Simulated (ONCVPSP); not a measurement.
Before and after: ONCV potential for plutonium (Pu)

plutonium (Pu), optimised norm-conserving Vanderbilt (ONCV), made with ONCVPSP 4.0.1 (PBE, scalar-relativistic). Core [Xe] 4f14 5d10, reference 5f6 6s2 6p6 7s2. Waves: 6s+7s: rc 1.95 bohr, ncon 3, nbas 8, qcut 5.2 1/bohr, 2 projectors; 6p: rc 2.35 bohr, ncon 4, nbas 7, qcut 5.2 1/bohr, 1 projector; d scattering state at 0.15 Ha: rc 2.55 bohr, ncon 4, nbas 8, qcut 3.5 1/bohr, 2 projectors, debl 0.5 Ha; 5f: rc 1.65 bohr, ncon 4, nbas 9, qcut 10.6 1/bohr, 1 projector. Local part: polynomial inside 1.15 bohr (lpopt 5, dvloc0 1 Ha). Core correction: polynomial model core, fcfact 0.2.

In the d channel the program set the typed energies aside and used 0.050, 0.550 Ha.

Change: local potential polynomial inside 1.35 bohr (lpopt 5, dvloc0 6 Ha).

Cutoffs: the cutoffs (Ha) at which the residual kinetic energy of the hardest occupied pseudo-wave falls to 1 and 0.1 mHa per electron; they do not see the model core or the augmentation charge, which bear on the density cutoff. Errors are all-electron minus pseudo energies relative to the spin-unpolarised reference configuration.

Task: How do hardness, ghosts and transferability respond?

Result: The potential gets neither clearly harder nor softer (43 Ha and 48 Ha → 43 Ha and 48 Ha); the bound ghost in p, s disappears; of the 3 tests that both files solve, the error grows in 0 and shrinks in 1 by more than 15 % and 0.3 meV (median size 11.9 → 11.8 meV); the range in which the s phases agree narrows (upper end at the end of the scan → 1.5). In the separable form a ghost depends on how the local part lies against the semilocal potential of the channel, so the choice of the local part can create or remove one.

```csv
quantity,base,changed
"cutoff, loose",43 Ha,43 Ha
"cutoff, tight",48 Ha,48 Ha
bound ghosts,"s, p",none
GHOST(+) flags under 300 eV,d at 60.8 eV,s at 56.2 eV
tests with a reliable result,3 of 4,3 of 4
"error for 5f6 6s2 6p6 7s1, meV [ΔE 6.33 eV]",-4.2,-4.1
"error for 5f6 6s2 6p6 7s0, meV [ΔE 18.05 eV]",-12,-12
"error for 5f7 6s2 6p6 7s0, meV [ΔE 8.41 eV]",-41,-20
s: phases at 1.98 bohr within 0.05 rad from the reference energy up to (Ha; the scan ends near 5),to the end of the scan,1.5
p: phases at 2.38 bohr within 0.05 rad from the reference energy up to (Ha; the scan ends near 5),1.0,0.3
d: phases at 2.59 bohr within 0.05 rad from the reference energy up to (Ha; the scan ends near 5),2.0,2.3
f: phases at 1.67 bohr within 0.05 rad from the reference energy up to (Ha; the scan ends near 5),2.4,2.2
"rms error of d²Exc/dni dnj with the model core, mHa",1.19,1.19
```

 A true bound ghost makes a file unfit for plane-wave use even where its test errors are small: the radial tests pick states by their node count and pass the ghost by.

The phases are scanned on a grid, which can step over a narrow ghost, so a range of agreement may be shorter than given.

Run times: of two timed runs behind this, the shorter took 4.8 s of wall time and the longer 4.9 s, on one thread (processor not recorded).
